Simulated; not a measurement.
H5InO (SMILES O.[InH3]) moved off its minimum; all values from the program, cores frozen in correlated methods. Elements past Kr take the def2 small-core potentials, without spin–orbit coupling.
(charge 0, multiplicity 1)
```xyz
7

In    -0.45690     0.33620    -0.05154
H     -0.88591     0.34799     1.63721
H      0.47569     1.45052    -1.06354
H     -1.01831    -1.23995    -0.76494
O      1.78473    -0.88769     0.33143
H      2.59694    -0.26641     0.10323
H      1.94087    -1.71757     0.00810
```

Forces at B3LYP/def2-TZVPP (eV/Å):

```csv
atom,Fx,Fy,Fz
In1,0.418,-1.081,-0.241
H2,0.012,0.376,-0.163
H3,-0.437,-0.111,0.334
H4,0.061,0.701,0.032
O5,1.709,5.600,0.857
H6,-2.542,-2.258,0.618
H7,0.779,-3.228,-1.438
```

**Question.** Give the forces (eV/Å), the total energy and the dipole at CCSD(T)/def2-TZVPPD.

**Answer.** 
```
atom      Fx      Fy      Fz
----  ------  ------  ------
In1    0.423  -1.114  -0.280
H2    -0.050   0.397   0.106
H3    -0.297   0.067   0.195
H4     0.000   0.527  -0.052
O5     1.627   5.646   0.885
H6    -2.553  -2.345   0.597
H7     0.850  -3.179  -1.451
```
Energy -267.3682 hartree, dipole 2.84 D.
